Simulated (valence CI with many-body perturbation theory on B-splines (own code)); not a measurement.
# Cm15+: electric-dipole lines

Calculated by relativistic CI+MBPT: three valence electrons over a frozen Dirac-Fock core [Xe] 4f14 5d10, radial functions for each j: 7 s, 7 p, 7 d, 7 f, 4 g, 2 h, with the one-electron correlation potential Σ1 (screened to all orders), the two-electron term Σ2, the three-electron term Σ3, Breit, model QED; selected single and double excitations, second order for the rest, scaled by the run's own slope (own B-spline code, finite nucleus).

No measured spectrum was set against this ion. As an estimate, terms of the open shell hold to a few per cent of their energy, and close levels can change places; configurations with another count of f electrons can be misplaced by thousands of cm⁻¹. The lowest computed level is not the ground level that NIST lists (2F°5/2, for many ions itself from theory).

Lines 1 to 50 of 514 in falling wavelength, among levels below 768040 cm⁻¹, chosen from the strongest by gf and those to the six lowest levels. Wavelengths and rates use the calculated energies, so an error of 5000 cm⁻¹ moves a line at 66.17 nm by 3.3 % and its rate by three times that or more. Electric multipoles are in the length gauge, E1 and E2 with the static RPA response of the core. Weak lines are less certain than strong ones. Lines between different terms over intervals too small for the method are left out, as are lines whose strength nearly cancels. Where a level lies close to another of its J and parity, the split of strength between their lines is uncertain. The highest levels of a list are the least certain.

Levels are named by their leading jj configuration (3d3/2^4 stands for four electrons in 3d with j = 3/2), which in mixed levels can hold well under half, so a name can repeat and another be missing. Letters in brackets count levels of one name in rising energy.

| λ vac (nm) | Upper | Lower | A (s⁻¹) | log gf | Branch % |
| --- | --- | --- | --- | --- | --- |
| 66.17 | (5f7/2^2 6s) J=5/2 | (6s^2 6p3/2) J=3/2 | 7.77e+06 | -2.51 | 11.8 |
| 52.72 | (5f5/2 6s 6p1/2) J=7/2 | (5f7/2 6s^2) J=7/2 | 2.31e+07 | -2.11 | 1.5 |
| 51.90 | (5f5/2 6s 6p1/2) J=5/2 [a] | (5f5/2 6s^2) J=5/2 | 2.01e+08 | -1.31 | 96.2 |
| 51.85 | (6s 6p1/2 6p3/2) J=3/2 [a] | (6s^2 6p3/2) J=3/2 | 2.93e+08 | -1.33 | 39.8 |
| 51.10 | (5f5/2 6s 6p1/2) J=5/2 [b] | (5f7/2 6s^2) J=7/2 | 9.54e+07 | -1.65 | 4.2 |
| 50.68 | (5f7/2 6p1/2 6p3/2) J=9/2 [a] | (5f7/2 6s 6p3/2) J=9/2 [b] | 7.54e+08 | -0.54 | 1.6 |
| 50.61 | (5f7/2 6s 6p1/2) J=7/2 [a] | (5f7/2 6s^2) J=7/2 | 3.03e+08 | -1.03 | 38.8 |
| 50.57 | (6s 6p1/2 6d3/2) J=5/2 | (6s^2 6d3/2) J=3/2 | 1.36e+09 | -0.50 | 2.9 |
| 49.93 | (5f5/2 6p1/2 6p3/2) J=9/2 | (5f5/2 6s 6p3/2) J=7/2 [b] | 1.46e+09 | -0.26 | 4.5 |
| 49.59 | (5f7/2 6p1/2 6p3/2) J=11/2 | (5f7/2 6s 6p3/2) J=9/2 [b] | 1.32e+09 | -0.23 | 4.0 |
| 49.44 | (5f5/2 6p1/2 6p3/2) J=5/2 [b] | (5f5/2 6s 6p3/2) J=5/2 [b] | 6.51e+08 | -0.84 | 2.1 |
| 49.42 | (5f5/2^2 6p1/2) J=7/2 | (5f5/2 5f7/2 6s) J=9/2 [b] | 4.63e+08 | -0.87 | 6.3 |
| 49.34 | (5f5/2 5f7/2 6p1/2) J=13/2 | (5f5/2 5f7/2 6s) J=13/2 | 2.44e+08 | -0.90 | 4.1 |
| 49.29 | (5f5/2 6p1/2 6p3/2) J=7/2 [b] | (5f5/2 6s 6p3/2) J=7/2 [b] | 6.93e+08 | -0.69 | 1.6 |
| 48.78 | (5f7/2 6p1/2 6p3/2) J=5/2 [b] | (5f7/2 6s 6p3/2) J=5/2 [b] | 1.07e+09 | -0.64 | 3.2 |
| 48.75 | (5f5/2 5f7/2 6p1/2) J=3/2 [b] | (5f5/2 5f7/2 6s) J=1/2 | 1.26e+09 | -0.75 | 24.3 |
| 48.58 | (5f7/2 6p1/2 6p3/2) J=9/2 [b] | (5f7/2 6s 6p3/2) J=7/2 [b] | 9.93e+08 | -0.45 | 3.0 |
| 48.54 | (5f5/2 5f7/2 6p1/2) J=9/2 [a] | (5f5/2 5f7/2 6s) J=7/2 [b] | 9.44e+08 | -0.48 | 15.9 |
| 48.53 | (5f5/2 6s 6p1/2) J=7/2 | (5f5/2 6s^2) J=5/2 | 1.53e+09 | -0.36 | 98.5 |
| 48.23 | (5f7/2 6p1/2 6p3/2) J=3/2 | (5f7/2 6s 6p3/2) J=5/2 [b] | 1.52e+09 | -0.67 | 5.0 |
| 48.22 | (5f7/2^2 6p1/2) J=5/2 | (5f7/2^2 6s) J=3/2 | 1.68e+09 | -0.45 | 37.3 |
| 48.22 | (5f7/2 6p1/2 6p3/2) J=7/2 [b] | (5f7/2 6s 6p3/2) J=7/2 [b] | 8.96e+08 | -0.60 | 2.3 |
| 47.96 | (5f7/2 6s 6p1/2) J=9/2 | (5f7/2 6s^2) J=7/2 | 1.86e+09 | -0.19 | 100.0 |
| 47.93 | (5f5/2 5f7/2 6p1/2) J=11/2 [a] | (5f5/2 5f7/2 6s) J=9/2 [b] | 1.21e+09 | -0.30 | 20.5 |
| 47.91 | (5f5/2 5f7/2 6p1/2) J=7/2 [a] | (5f5/2 5f7/2 6s) J=5/2 [a] | 9.31e+08 | -0.59 | 15.2 |
| 47.67 | (5f5/2 6s 6p1/2) J=3/2 | (5f5/2 6s^2) J=5/2 | 1.77e+09 | -0.62 | 95.1 |
| 47.51 | (5f5/2^2 6p1/2) J=9/2 | (5f5/2^2 6s) J=9/2 | 1.69e+09 | -0.24 | 30.0 |
| 47.51 | (6s 6p1/2 6p3/2) J=5/2 | (6s^2 6p3/2) J=3/2 | 1.74e+09 | -0.45 | 63.9 |
| 47.46 | (5f7/2^2 6p1/2) J=11/2 | (5f5/2 5f7/2 6s) J=11/2 [b] | 1.51e+09 | -0.21 | 24.6 |
| 47.44 | (5f5/2 5f7/2 6p1/2) J=5/2 [a] | (5f5/2 5f7/2 6s) J=7/2 [b] | 6.08e+08 | -0.91 | 10.2 |
| 47.37 | (5f5/2 5f7/2 6p1/2) J=5/2 [a] | (5f5/2 5f7/2 6s) J=5/2 [a] | 1.11e+09 | -0.65 | 18.5 |
| 47.34 | (5f5/2 5f7/2 6p1/2) J=13/2 | (5f5/2 5f7/2 6s) J=11/2 [b] | 2.44e+09 | 0.06 | 40.6 |
| 47.21 | (5f7/2^2 6p1/2) J=7/2 | (5f7/2^2 6s) J=7/2 | 1.06e+09 | -0.55 | 16.7 |
| 47.18 | (6s 6p1/2 6d3/2) J=3/2 [b] | (6s^2 6d3/2) J=3/2 | 9.77e+08 | -0.88 | 0.9 |
| 47.15 | (5f5/2 6s 6p1/2) J=5/2 [b] | (5f5/2 6s^2) J=5/2 | 2.19e+09 | -0.36 | 95.8 |
| 47.10 | (5f5/2 6s 6d3/2) J=7/2 [b] | (6s^2 6d5/2) J=5/2 | 6.85e+08 | -0.74 | 0.6 |
| 46.96 | (5f5/2 5f7/2 6p1/2) J=9/2 [b] | (5f5/2 5f7/2 6s) J=7/2 [b] | 8.32e+08 | -0.56 | 15.0 |
| 46.90 | (5f5/2 5f7/2 6p1/2) J=3/2 [a] | (5f5/2 5f7/2 6s) J=5/2 [b] | 3.17e+09 | -0.38 | 60.4 |
| 46.84 | (5f5/2^2 6p3/2) J=9/2 | (5f7/2 6s 6p3/2) J=7/2 [b] | 4.75e+08 | -0.81 | 1.5 |
| 46.76 | (5f7/2^2 6p1/2) J=9/2 | (5f7/2^2 6s) J=7/2 | 2.16e+09 | -0.15 | 39.9 |
| 46.73 | (5f7/2 6s 6p1/2) J=7/2 [a] | (5f5/2 6s^2) J=5/2 | 4.78e+08 | -0.90 | 61.2 |
| 46.69 | (6p1/2^2 6p3/2) J=3/2 | (6s 6p1/2 6p3/2) J=1/2 | 1.25e+09 | -0.79 | 3.0 |
| 46.62 | (5f5/2 5f7/2 6p1/2) J=11/2 [a] | (5f5/2 5f7/2 6s) J=9/2 [a] | 7.95e+08 | -0.51 | 13.5 |
| 46.53 | (5f7/2 6p1/2 6p3/2) J=7/2 [a] | (5f5/2 6s 6p3/2) J=5/2 [b] | 4.96e+08 | -0.89 | 1.2 |
| 46.51 | (5f5/2 5f7/2 6p1/2) J=5/2 [b] | (5f5/2 5f7/2 6s) J=3/2 [b] | 9.21e+08 | -0.75 | 15.2 |
| 46.47 | (5f7/2^2 6p1/2) J=13/2 | (5f7/2^2 6s) J=11/2 | 2.48e+09 | 0.05 | 48.4 |
| 46.46 | (5f5/2^2 6p1/2) J=9/2 | (5f5/2^2 6s) J=7/2 | 2.85e+09 | -0.04 | 50.6 |
| 46.41 | (5f5/2 5f7/2 6p1/2) J=9/2 [a] | (5f5/2 5f7/2 6s) J=9/2 [a] | 1.70e+09 | -0.26 | 28.6 |
| 46.38 | (5f5/2 5f7/2 6p1/2) J=1/2 | (5f5/2 5f7/2 6s) J=3/2 [b] | 2.30e+09 | -0.83 | 38.6 |
| 46.33 | (5f5/2 5f7/2 6p1/2) J=11/2 [b] | (5f7/2^2 6s) J=11/2 | 1.95e+09 | -0.12 | 33.6 |

(1) How does gf follow from A for the line at 49.44 nm?

Results:

(1) gf = 1.4992 × (2J+1)_upper × A / σ², with σ = 202267 cm⁻¹ and 2J+1 = 6: gf = 0.143.

Run time: the run behind this took 2.3 min (wall time) on one thread of Intel Xeon at 2.3 GHz. The host was shared with other jobs, which can slow a run.
